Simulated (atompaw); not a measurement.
Cutoff test, Nb, PAW (atompaw)

niobium (Nb), PAW, made with atompaw 4.2.0.5 (PBE, scalar-relativistic). Core [Ar] 3d10, reference 4s2 4p6 4d4.5 5s0.5 5p0. Waves: 4s (bound); 5s (bound); 4p (bound); 5p (bound, empty); 4d (bound); 4d channel at 0.55 Ry. Local part: bessel scheme, radius 2.50 bohr. Core correction: smooth core density matched at 2.05 bohr. Augmentation charge: sinc compensation charge, radius 2.35 bohr; PAW radius 2.65 bohr; waves and projectors: bloechl.

The pseudo-atom Hamiltonian at the reference potential is diagonalised in spherical Bessel functions j_l(qr) that vanish at 20 bohr, with q² up to the cutoff. All-electron valence levels (Ry): 4s -4.2196, 5s -0.2717, 4p -2.4689, 5p -0.0719, 4d -0.1774.

Task: How do the lowest levels (Ry) of each channel move with the cutoff, and are there ghosts?

Result:

| cutoff (Ry) | s #1 | s #2 | s #3 | p #1 | p #2 | p #3 | d #1 | f #1 | Σ f·Δε (mRy) |
| --- | --- | --- | --- | --- | --- | --- | --- | --- | --- |
| 8 | -4.0761 | -0.2535 | 0.0065 | -2.2286 | -0.0504 | 0.0579 | -0.0827 | 0.0996 | 2164.0 |
| 10 | -4.1536 | -0.2639 | 0.0050 | -2.3312 | -0.0568 | 0.0549 | -0.1218 | 0.0996 | 1212.4 |
| 15 | -4.2093 | -0.2708 | 0.0041 | -2.4449 | -0.0681 | 0.0502 | -0.1634 | 0.0996 | 227.7 |
| 18 | -4.2175 | -0.2715 | 0.0040 | -2.4589 | -0.0702 | 0.0493 | -0.1736 | 0.0996 | 81.2 |
| 25 | -4.2194 | -0.2716 | 0.0040 | -2.4681 | -0.0717 | 0.0488 | -0.1768 | 0.0996 | 7.5 |
| 30 | -4.2195 | -0.2717 | 0.0040 | -2.4688 | -0.0718 | 0.0488 | -0.1773 | 0.0996 | 1.4 |
| 40 | -4.2196 | -0.2717 | 0.0040 | -2.4689 | -0.0718 | 0.0488 | -0.1774 | 0.0996 | 0.1 |
| 45 | -4.2196 | -0.2717 | 0.0040 | -2.4689 | -0.0718 | 0.0488 | -0.1774 | 0.0996 | 0.0 |
| 400 | -4.2196 | -0.2717 | 0.0040 | -2.4689 | -0.0718 | 0.0488 | -0.1774 | 0.0996 | 0.0 |

Result: no extra level below or beside the all-electron valence levels (s, p, d, f tested); 10 mRy is reached at 25 Ry and 1 mRy at 35 Ry.

Run time: the atompaw run behind this took 5 s (wall time) on one thread (processor not recorded).
